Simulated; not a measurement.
Task: Calculated with a radial shooting solver on a logarithmic mesh with Libxc functionals: scalar-relativistic Kohn-Sham, exchange-only LDA, spin-polarised, spherical densities, finite nucleus; open shells are filled with parallel spins first (spin-orbit coupling, left out, can overturn this in heavy ions); Fermi nuclear charge, rms radius of each element as measured or else 0.836 A^(1/3) + 0.57 fm. Response by self-consistent Sternheimer equations with the Hartree and adiabatic exchange-only LDA kernel, the relativistic mass of each level held fixed and spin-orbit coupling left out. For heavy and open-shell atoms this level of theory can miss by tens of per cent. Estimate the static dipole polarisabilities of Ac8+ ([Hg] 6p1) and Tl ([Hg] 6p1) and the C6 coefficients of the three pairs.

Result: alpha = 3.342 and 106.0 bohr^3; C6 = 13.98 (Ac8+-Ac8+), 83.37 (Ac8+-Tl), 1095 (Tl-Tl) hartree bohr^6.

Of two timed runs behind this, the shorter took 1.7 s of wall time and the longer 2.2 s, on one thread (processor not recorded).
